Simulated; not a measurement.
Total energies of WCp(CF3)(CO)3 (C9H5F3O3W) from the program at PBE0-D4/def2-SVP, gas phase (1 Eh = 27.2114 eV = 2625.5 kJ/mol). The reference geometry is relaxed at PBE-D4/def2-SVP.

```csv
state,geometry,energy (Eh)
charge 0 singlet,reference,-936.78657
charge 1 doublet,reference,-936.47671
charge 0 triplet,relaxed at PBE-D4/def2-SVP,-936.70083
```

In the def2 sets W takes a core potential; there is no spin–orbit coupling.

(1) Work out the vertical ionisation energy to the doublet.

(2) Which of the charge 0 states is lowest, and how far above it are the others?

(1) E(charge 1 doublet) − E(charge 0 singlet) = -936.47671 − (-936.78657) = 0.30986 Eh = 8.43 eV. For comparison, −ε of the highest occupied level is 6.83 eV at this level, 1.60 eV less.

(2) The singlet. triplet: -936.70083 − (-936.78657) = 0.08574 Eh = 225.1 kJ/mol. A quintet, which d4 allows, wasn't run and may lie lower.

Run times: 3 timed runs behind this (PBE0-D4/def2-SVP single point; inputs of 21 atoms) took 14 to 38 s of wall time each, on 4 threads of Arm Neoverse V1. The hosts were shared, so the times are rough. The program was a development build.
